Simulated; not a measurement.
Values are calculated unless marked as measured or tabulated.
The nobelium ion No65+, configuration [Kr] 4d1 (the NIST ground configuration).

Level of theory: scalar-relativistic Kohn-Sham, BLYP, spin-polarised, spherical densities, finite nucleus; open shells are filled with parallel spins first (spin-orbit coupling, left out, can overturn this in heavy ions); Fermi nuclear charge, rms radius 5.9 fm (estimated from 0.836 A^(1/3) + 0.57 fm) (a radial shooting solver on a logarithmic mesh with Libxc functionals).

Energy parts (eV):
total: -895697.80
kinetic: 1129032.39
electron-nucleus: -2161185.11
Hartree: 147522.44
exchange-correlation: -11067.52

Orbitals (lengths in bohr, moments of r in powers of bohr; <r^-3> diverges for s and p1/2):
orbital,occ.,eigenvalue (eV),<r>,<r^-3>,<1/r>
1s up,1,-153984.6,0.01161,-,149.8
1s down,1,-153984.5,0.01161,-,149.8
2s up,1,-33235.86,0.04865,-,35.43
2s down,1,-33234.04,0.04865,-,35.43
2p up,3,-27280.39,0.04685,74880,27.66
2p down,3,-27278.75,0.04685,74890,27.66
3s up,1,-11475.44,0.1245,-,13.08
3s down,1,-11474.43,0.1245,-,13.08
3p up,3,-9840.359,0.1305,19630,10.95
3p down,3,-9839.221,0.1305,19630,10.95
3d up,5,-8687.930,0.1189,1969,10.01
3d down,5,-8686.276,0.1189,1969,10.01
4s up,1,-5468.321,0.2489,-,6.282
4s down,1,-5463.093,0.2489,-,6.283
4p up,3,-4867.441,0.2646,6911,5.491
4p down,3,-4862.222,0.2646,6909,5.491
4d up,1,-4408.561,0.2622,691.6,5.079
4d down,0,-4403.338,0.2622,691.8,5.079

The highest occupied level is 4d up at -4408.6 eV. Summed over all electrons, <r^2> = 1.035 bohr^2, which gives a Langevin (diamagnetic) susceptibility term of -0.82 x 10^-6 cm^3/mol.

Cost: the calculation behind this needed 0.25 s of wall time on one thread (processor not recorded).
